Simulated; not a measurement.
A structure relaxed at PBE-D4/def2-SVP, charge -2, doublet:

Cartesian coordinates in Å:
```
C 2.584 2.064 -0.059
C -0.261 -2.552 1.557
C 0.232 0.073 -2.983
C -1.280 -0.234 -3.296
C -0.997 0.674 2.176
C -2.512 0.425 1.827
Cu -1.126 0.129 -0.559
O 2.965 0.974 -0.847
O 0.968 -1.952 1.265
O 0.485 0.248 -1.706
O 1.074 0.135 -3.879
O -1.646 -0.432 -4.460
O -2.054 -0.254 -2.251
O -0.182 0.518 1.153
O -0.640 0.969 3.315
O -3.377 0.538 2.702
O -2.733 0.095 0.587
H 2.118 0.618 -1.240
H 3.454 2.382 0.567
H 1.739 1.838 0.635
H 2.283 2.976 -0.651
H 0.785 -0.976 1.212
H -0.615 -2.380 2.611
H -0.163 -3.657 1.427
H -1.100 -2.217 0.895
```

Problem. Give its formula.

Solution. C6H8CuO10²⁻.

Problem. Summarise the bond lengths by kind (pairs closer than 1.2 times the sum of covalent radii, bridged metal pairs left out).

Solution. 10 × C–O 1.23 to 1.40 Å; 4 × Cu–O 1.97 to 1.99 Å; 2 × C–C 1.57 Å; 6 × C–H 1.12 to 1.13 Å; 2 × H–O 0.99 to 1.00 Å. The metal has 4 neighbours: O 1.98 Å, O 1.97 Å, O 1.99 Å, O 1.97 Å.

A multiply charged anion in the gas phase is held together partly by the finite basis. The highest occupied level of the charge -2 doublet lies above zero (up to 2.20 eV). The electron is either unbound and held by the finite basis, or the level is raised by self-interaction error. In the doublet geometry the species has come apart into loosely held pieces. Another isomer (doublet) lies 0.17 eV lower at PBE0-D4/def2-TZVP; other spin states weren't run for this one.

Time and hardware: the PBE-D4/def2-SVP relaxation behind this (25 atoms in its input) needed 3.1 min of wall time on one NVIDIA H100 GPU, with 2 threads of AMD EPYC 7R13. Command: `dft run in.yaml --threads 2 --pin off --events-out ev --progress --plain --max-ram 32768MiB --backend cuda --devices 0, --max-vram 18GiB`. The host and GPU were shared, so the time is rough. The program was a development build.
